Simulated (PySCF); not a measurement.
A PySCF script (with the pyscf-properties extension) for the NMR shieldings of `O=C[SiH2][C@@H](C[SiH3])[SiH2]P`, C₃H₁₃OPSi₃, on a GFN2-xTB geometry:

```python
import basis_set_exchange as bse
import numpy as np
from pyscf import gto, dft
from pyscf.prop import nmr

atoms = """
O    -1.531763    2.349076   -0.878183
C    -2.345715    1.507432   -0.592361
Si   -1.927430   -0.093566    0.378285
C    -0.040952   -0.282775    0.405249
C     0.592029   -0.384748   -0.991727
Si    0.262075   -2.006286   -1.928716
Si    0.813268    1.149999    1.358027
P     2.956400    0.499807    1.554267
H    -3.403400    1.659558   -0.901527
H    -2.640158   -1.186478   -0.290578
H    -2.480058    0.089176    1.724543
H     0.185119   -1.207813    0.949749
H     1.679297   -0.284438   -0.888919
H     0.269606    0.467430   -1.593395
H     1.145305   -2.067388   -3.093890
H    -1.132998   -2.072806   -2.373563
H     0.534424   -3.138267   -1.038258
H     0.819750    2.404894    0.611559
H     0.159726    1.349948    2.662453
H     3.329801    1.572555    2.341113
H     2.746754   -0.308367    2.657956
"""
names = dict.fromkeys(["O", "C", "Si", "P", "H"], "pcSseg-1")
basis = {el: gto.basis.parse(bse.get_basis(n, elements=[el], fmt="nwchem")) for el, n in names.items()}
mol = gto.M(atom=atoms, basis=basis, charge=0, verbose=0)
mf = dft.RKS(mol, xc="PBE0")
mf.grids.level = 2
mf.grids.alignment = dft.numint.BLKSIZE   # the property module wants whole blocks of grid points
mf.conv_tol = 1e-9
mf.kernel()

calc = nmr.RKS(mf)   # GIAO
C = mf.mo_coeff
Co = C[:, mf.mo_occ > 0]
resp = mf.gen_response(singlet=True, hermi=2)
def vind(x):   # induced exchange potential for any number of trial vectors
    d = np.einsum("pi,xij,qj->xpq", C, 2 * x.reshape(-1, C.shape[1], Co.shape[1]), Co, optimize=True)
    return np.einsum("xpq,pi,qj->xij", resp(d - d.transpose(0, 2, 1)), C, Co, optimize=True).ravel()
mo1, _ = nmr.rhf.solve_mo1(calc, with_cphf=vind)
sigma = calc.kernel(mo1)
for i, s in enumerate(sigma):   # ppm
    print("%2d %-2s %9.2f" % (i, mol.atom_pure_symbol(i), np.trace(s) / 3))
```

Question: Give the expected output.

Answer: 
```
 0 O    -611.68
 1 C     -61.84
 2 Si    408.72
 3 C     183.48
 4 C     182.26
 5 Si    419.66
 6 Si    386.01
 7 P     628.56
 8 H      19.31
 9 H      26.89
10 H      27.48
11 H      31.85
12 H      29.96
13 H      30.83
14 H      27.79
15 H      27.67
16 H      28.11
17 H      26.87
18 H      26.90
19 H      30.78
20 H      30.87
```

These numbers come from an equivalent density-fitted implementation of the same equations, which agrees with the script to about 0.01 ppm for H and up to a few tenths of a ppm for heavy atoms, so last digits may differ.

Question: Turn these shieldings into chemical shifts. Chemical shifts δ = σref − σ; H2O for ¹⁷O (σref 336.08); ¹³C (σref 186.93), ²⁹Si (σref 349.16), ¹H (σref 31.72) against TMS; H3PO4 for ³¹P (σref 318.38), all at this level.

Answer: Averaging equivalent atoms: O 0: 947.8; C 1: 248.8; C 4: 4.7; C 3: 3.4; Si 6: -36.8; Si 2: -59.6; Si 5: -70.5; P 7: -310.2; H 8: 12.41; H 17: 4.85; H 9: 4.83; H 18: 4.81; H 10: 4.24; H 14/15/16: 3.86; H 12: 1.76; H 19/20: 0.89; H 13: 0.89; H 11: -0.13 ppm. Unscaled 17O shifts of doubly bonded oxygen tend to come out too high, by tens of ppm or more. Experimental scales use liquid or dissolved standards, which lie at an offset from isolated H2O (liquid H2O: subtract about 36 ppm) and H3PO4.

Size and cost of the density-fitted run: 229 basis functions, 3 min wall time on 1 thread of an Intel Xeon, shared host; peak memory 1.1 GiB.
